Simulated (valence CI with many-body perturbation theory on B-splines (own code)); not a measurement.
# E1 line list for Mt²⁷⁺

Computed by valence CI with perturbative core correlation (CI+MBPT): four valence electrons over a frozen Dirac-Fock core [Xe] 4f14 5d10, radial functions for each j: 7 s, 7 p, 7 d, 7 f, 4 g, 2 h, with the one-electron correlation potential Σ1 (screened to all orders), the two-electron term Σ2, the three-electron term Σ3, Breit, model QED; selected single and double excitations, second order for the rest, scaled by the run's own slope (own B-spline code, finite nucleus).

No measured spectrum was set against this ion. As an estimate, large intervals hold to a few tenths of a per cent, small ones and those within an open d or f shell to about a per cent. The start configuration was taken from a lighter ion of the sequence.

Lines 1 to 50 of 554 in falling wavelength, among levels below 269090 cm⁻¹, chosen from the strongest by gf and those to the six lowest levels. Wavelengths and rates use the calculated energies. Electric multipoles are in the length gauge, E1 and E2 with the static RPA response of the core. Weak lines are less certain than strong ones. Lines between different terms over intervals too small for the method are left out, as are lines whose strength nearly cancels. Where a level lies close to another of its J and parity, the split of strength between their lines is uncertain. The highest levels of a list are the least certain.

Levels are named by their leading jj configuration (3d3/2^4 stands for four electrons in 3d with j = 3/2), which in mixed levels can hold well under half, so a name can repeat and another be missing. Letters in brackets count levels of one name in rising energy.

```csv
λ vac (Å),Upper,Lower,A (s⁻¹),S (a.u.) with core polarisation,S without
21960,(5f5/2^3 6s) J=2 [a],(5f5/2^4) J=2,3.99e+01,1.04e-03,1.54e-03
11980,(5f5/2 5f7/2^3) J=5 [c],(5f7/2^3 6s) J=4 [a],1.68e+02,1.57e-03,2.32e-03
11900,(5f5/2^2 5f7/2 6s) J=5 [d],(5f5/2^3 5f7/2) J=4 [b],1.21e+02,1.10e-03,1.62e-03
11270,(5f5/2^4) J=4,(5f5/2^3 6s) J=4,2.01e+01,1.28e-04,1.89e-04
9255,(5f5/2^2 5f7/2^2) J=8 [c],(5f5/2 5f7/2^2 6s) J=9,3.10e+02,2.06e-03,3.03e-03
8452,(5f5/2^3 5f7/2) J=6 [b],(5f5/2^2 5f7/2 6s) J=5 [c],1.99e+02,7.71e-04,1.14e-03
8329,(5f5/2^3 5f7/2) J=6 [b],(5f5/2^2 5f7/2 6s) J=6 [c],2.31e+02,8.55e-04,1.27e-03
8304,(5f5/2^2 5f7/2 6s) J=8,(5f5/2^3 5f7/2) J=8,1.50e+02,7.21e-04,1.06e-03
8156,(5f5/2^2 5f7/2 6s) J=6 [c],(5f5/2^3 5f7/2) J=5 [b],5.33e+02,1.85e-03,2.74e-03
8041,(5f5/2^2 5f7/2 6s) J=5 [c],(5f5/2^3 5f7/2) J=5 [b],3.06e+02,8.63e-04,1.27e-03
7193,(5f5/2^2 5f7/2 6s) J=4 [d],(5f5/2^3 5f7/2) J=4 [b],7.75e+02,1.28e-03,1.90e-03
6882,(5f5/2^3 6s) J=2 [b],(5f5/2^4) J=2,7.87e+01,6.33e-05,9.59e-05
6697,(5f5/2 5f7/2^3) J=4 [d],(5f5/2 5f7/2^2 6s) J=3 [e],9.03e+02,1.20e-03,1.77e-03
6484,(5f5/2 5f7/2^2 6s) J=3 [e],(5f5/2^2 5f7/2^2) J=3 [e],7.68e+02,7.23e-04,1.06e-03
6319,(5f5/2 5f7/2^3) J=4 [c],(5f5/2 5f7/2^2 6s) J=4 [g],9.65e+02,1.08e-03,1.59e-03
5750,(5f5/2 5f7/2^3) J=5 [c],(5f7/2^3 6s) J=5 [a],1.01e+03,1.04e-03,1.52e-03
5714,(5f5/2^2 5f7/2^2) J=6 [e],(5f5/2 5f7/2^2 6s) J=6 [d],4.69e+02,5.62e-04,8.19e-04
5240,(5f5/2 5f7/2^3) J=3 [e],(5f7/2^3 6s) J=3 [b],1.09e+03,5.43e-04,7.82e-04
5192,(5f5/2^2 5f7/2 6s) J=7 [b],(5f5/2^3 5f7/2) J=8,7.03e+02,7.28e-04,1.07e-03
5095,(5f5/2^2 5f7/2^2) J=6 [e],(5f5/2 5f7/2^2 6s) J=5 [d],1.99e+03,1.69e-03,2.47e-03
4992,(5f5/2^2 5f7/2 6s) J=2 [c],(5f5/2^3 5f7/2) J=3 [b],1.79e+03,5.51e-04,8.12e-04
4886,(5f5/2^2 5f7/2^2) J=6 [f],(5f7/2^3 6s) J=6,5.96e+02,4.46e-04,6.52e-04
4793,(5f5/2 5f7/2^2 6s) J=9,(5f5/2^2 5f7/2^2) J=8 [b],4.44e+02,4.59e-04,6.75e-04
4708,(5f7/2^3 6s) J=3 [c],(5f5/2 5f7/2^3) J=3 [d],1.24e+03,4.46e-04,6.46e-04
4655,(5f5/2^2 6s^2) J=2,(5f5/2^3 6s) J=2 [a],1.02e+03,2.54e-04,3.78e-04
4642,(5f5/2^3 6s) J=3,(5f5/2^4) J=2,6.95e+02,2.40e-04,3.49e-04
4635,(5f5/2 5f7/2^3) J=4 [c],(5f5/2 5f7/2^2 6s) J=4 [f],1.08e+03,4.76e-04,7.02e-04
4542,(5f5/2 5f7/2^2 6s) J=9,(5f5/2^2 5f7/2^2) J=9,9.06e+02,7.96e-04,1.16e-03
4450,(5f5/2^3 5f7/2) J=5 [c],(5f5/2^2 5f7/2 6s) J=6 [c],1.25e+03,5.97e-04,8.71e-04
4382,(5f7/2^3 6s) J=5 [b],(5f5/2 5f7/2^3) J=6 [a],1.17e+03,5.36e-04,7.86e-04
4343,(5f5/2^2 5f7/2^2) J=3 [a],(5f5/2^2 5f7/2 6s) J=3 [d],2.36e+03,6.68e-04,9.97e-04
4135,(5f7/2^3 6s) J=3 [a],(5f5/2^2 5f7/2^2) J=2 [f],4.90e+03,1.20e-03,1.76e-03
4126,(5f7/2^3 6s) J=2 [a],(5f7/2^2 6s^2) J=2,2.42e+03,4.19e-04,6.18e-04
4088,(5f5/2 5f7/2^2 6s) J=5 [e],(5f5/2^2 5f7/2^2) J=4 [d],3.45e+03,1.28e-03,1.89e-03
4069,(5f5/2 5f7/2^3) J=4 [c],(5f5/2 5f7/2^2 6s) J=3 [d],1.12e+03,3.35e-04,4.98e-04
3986,(5f5/2 5f7/2^3) J=3 [d],(5f5/2 5f7/2^2 6s) J=2 [e],1.70e+03,3.71e-04,5.36e-04
3975,(5f5/2 5f7/2^3) J=5 [d],(5f7/2^3 6s) J=5 [b],2.22e+03,7.57e-04,1.11e-03
3897,(5f5/2^2 5f7/2^2) J=8 [c],(5f5/2 5f7/2^2 6s) J=7 [b],2.87e+03,1.43e-03,2.10e-03
3791,(5f5/2 5f7/2^2 6s) J=4 [e],(5f5/2^2 5f7/2^2) J=4 [c],1.68e+03,4.06e-04,5.96e-04
3785,(5f5/2^2 6s^2) J=2,(5f5/2^3 6s) J=1,1.84e+03,2.47e-04,3.70e-04
3749,(5f5/2^2 5f7/2^2) J=4 [e],(5f5/2 5f7/2^2 6s) J=3 [a],1.49e+03,3.49e-04,5.13e-04
3734,(5f5/2 5f7/2^2 6s) J=4 [g],(5f5/2^2 5f7/2^2) J=4 [e],2.00e+03,4.62e-04,6.81e-04
3664,(5f5/2 5f7/2^3) J=8 [b],(5f7/2^3 6s) J=7,6.04e+03,2.49e-03,3.65e-03
3651,(5f5/2^2 6s^2) J=4,(5f5/2^3 6s) J=5,1.81e+02,3.91e-05,5.74e-05
3557,(5f5/2 5f7/2 6s^2) J=6,(5f5/2^2 5f7/2 6s) J=6 [c],1.75e+03,5.04e-04,7.32e-04
3556,(5f5/2 5f7/2^3) J=2 [d],(5f7/2^3 6s) J=1,4.61e+03,5.11e-04,7.56e-04
3529,(5f5/2 5f7/2^3) J=4 [c],(5f5/2 5f7/2^2 6s) J=5 [e],1.68e+03,3.27e-04,4.95e-04
3521,(5f5/2 5f7/2^3) J=2 [d],(5f7/2^3 6s) J=3 [a],3.78e+03,4.07e-04,5.96e-04
3427,(5f5/2 5f7/2^2 6s) J=2 [d],(5f5/2^2 5f7/2^2) J=2 [d],3.63e+03,3.60e-04,5.31e-04
3408,(5f5/2 5f7/2^2 6s) J=2 [e],(5f5/2^2 5f7/2^2) J=2 [f],4.18e+03,4.09e-04,6.01e-04
```

Timing: the calculation behind this took 4.1 min (wall time) on one thread of Intel Xeon at 2.3 GHz. The host was shared with other jobs.
